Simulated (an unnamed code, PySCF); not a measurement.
Reaction 5 R1 + R2 → P1 + P2 + 2 P3 + 2 P4, each structure at its B3LYP-D3(BJ)/def2-TZVP stationary point, reached from a drawn start (curvature not checked).
P1: CH4 (SMILES C), charge 0, multiplicity 1.
R1: H2 (SMILES [H][H]), charge 0, multiplicity 1.
P2, H2O (SMILES O) (charge 0, multiplicity 1):
```xyz
3

O      0.00000     0.00000     0.38961
H      0.00000     0.76499    -0.19486
H      0.00000    -0.76499    -0.19486
```
P3, HF (SMILES F) (charge 0, multiplicity 1):
```xyz
2

F      0.00000     0.00000     0.46223
H      0.00000     0.00000    -0.46223
```
P4: SiH4 (SMILES [SiH4]), charge 0, multiplicity 1.
R2: CH6F2OSi2 (SMILES C[Si](F)(F)O[SiH3]), charge 0, multiplicity 1.

P less R. No zero-point or thermal terms. One arrangement of each flexible species, with no search for the lowest.

Cores are frozen in the correlated methods.

The values were computed with the unnamed code; PySCF for the D3/D4 terms. No computed number here is a measurement.

```tsv
level	reaction energy (eV)
SVWN5/def2-TZVPP	4.034
PBE-D3(BJ)/def2-TZVPP	3.939
PBE-D4/def2-TZVPP	3.993
PBE0/def2-TZVPP	3.840
PBE0-D4/def2-TZVPP	3.984
BHLYP/def2-TZVPP	4.156
B2PLYP/def2-TZVPP	4.246
SCS-MP2/cc-pV(T+d)Z	4.475
CCSD/cc-pV(D+d)Z	(withheld)
```

**Question.** Some entries are withheld; supply them.

**Answer.** 
- CCSD/cc-pV(D+d)Z, reaction energy (eV): 3.296
